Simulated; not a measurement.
`B[SiH2]B(C)[SiH3]` + `F[SiH2]Cl` → `CB(F)[SiH3]` + `B[SiH2][SiH2]Cl`  (redistribution)

Calculated with an electronic-structure code (gas phase, PBE0-D4/def2-TZVP geometries, no zero-point term in ΔE). CCSD(T)/CBS is the MP2 limit (def2-TZVPP, def2-QZVPP) plus CCSD(T) − MP2 in def2-TZVPP, frozen cores. This one scheme is used for every species. DFT in def2-TZVPP. B3LYP here is the variant with VWN-RPA as its local correlation; programs differ in this. Each species was taken in one conformer, which may not be the lowest. Close contacts that the SMILES don't draw, and that count in the energies: Cl···B 2.28 Å in `B[SiH2][SiH2]Cl`.

`B[SiH2]B(C)[SiH3]`:

Cartesian coordinates in Å:
```
B -2.160 1.043 -0.723
Si -0.757 -0.156 -1.482
B 0.575 -0.107 0.046
C 1.471 1.142 0.275
Si 0.593 -1.688 1.297
H -2.101 2.226 -0.892
H -3.016 0.623 -0.001
H -0.141 0.397 -2.724
H -1.245 -1.539 -1.747
H 0.888 1.743 0.997
H 1.637 1.783 -0.593
H 2.421 0.939 0.778
H 1.352 -2.771 0.603
H 1.262 -1.431 2.605
H -0.779 -2.205 1.562
```

`F[SiH2]Cl`:

Z-matrix (Å, degrees):
```
Si
F 1 1.589
Cl 1 2.036 2 108.8
H 1 1.475 2 108.3 3 -118.2
H 1 1.475 2 108.3 3 118.2
```

`CB(F)[SiH3]`:

Cartesian coordinates in Å:
```
C -0.047 1.594 -0.135
B -0.477 0.223 0.466
F -1.400 0.203 1.426
Si 0.275 -1.591 -0.104
H -0.206 1.593 -1.219
H -0.569 2.447 0.302
H 1.033 1.732 -0.008
H 0.944 -2.257 1.049
H 1.268 -1.458 -1.205
H -0.822 -2.485 -0.572
```

`B[SiH2][SiH2]Cl`:

Cartesian coordinates in Å:
```
B 1.537 -0.110 -0.307
Si -0.294 0.021 -1.172
Si -1.188 0.048 0.973
Cl 0.765 0.411 1.773
H 2.329 0.777 -0.430
H 1.946 -1.207 -0.064
H -0.782 -1.131 -1.978
H -0.643 1.284 -1.879
H -2.045 1.141 1.500
H -1.626 -1.233 1.584
```

**Question.** Is it downhill or uphill in electronic energy at CCSD(T)/CBS, and by how much? (Estimate.)

**Answer.** Computed: Downhill: ΔE = -1.3 kcal/mol.

**Question.** What do these levels give: B3LYP-D4, PBE, r2SCAN, HF/def2-TZVPP, SCS-MP2/def2-TZVPP, MP2/def2-QZVPP? (Best estimate.)

**Answer.** The calculation gave: B3LYP-D4 -2.5, PBE -7.3, r2SCAN -3.4, HF/def2-TZVPP 5.3, SCS-MP2/def2-TZVPP -0.6, MP2/def2-QZVPP -1.5 kcal/mol.

Largest T1 diagnostic among the species: 0.015.

From PBE to PBE0 (25 % exact exchange), in def2-TZVPP and without D4, ΔE moves by +1.3 kcal/mol. In def2-TZVPP, CCSD(T) changes the Hartree–Fock value by −7.4 kcal/mol (the triples alone add −1.4 kcal/mol) and MP2 changes it by −7.5 kcal/mol.

Wall-clock times of runs on species here (5 to 15 atoms): PBE0-D4/def2-TZVPP single point (4 runs), 1.8 to 5.5 s each on 2 to 4 threads; B3LYP-D4/def2-TZVPP single point (4 runs), 2.3 to 8.5 s each on 2 to 4 threads; CCSD(T)/def2-QZVPP single point, 14 s on one NVIDIA H100 GPU, with 2 threads; MP2/def2-QZVPP single point (3 runs), 16 to 56 s each on 2 to 4 threads; PBE0-D4/def2-TZVP vibrational analysis (3 runs), 21 s to 3.5 min each on 2 threads; CCSD(T)/def2-TZVPP single point (4 runs), 6.5 s to 6.9 min each on 2 to 4 threads. They ran on various AMD EPYC and Arm Neoverse processors (where recorded). Some hosts and some GPUs were shared, so the times are rough. The program was a development build.
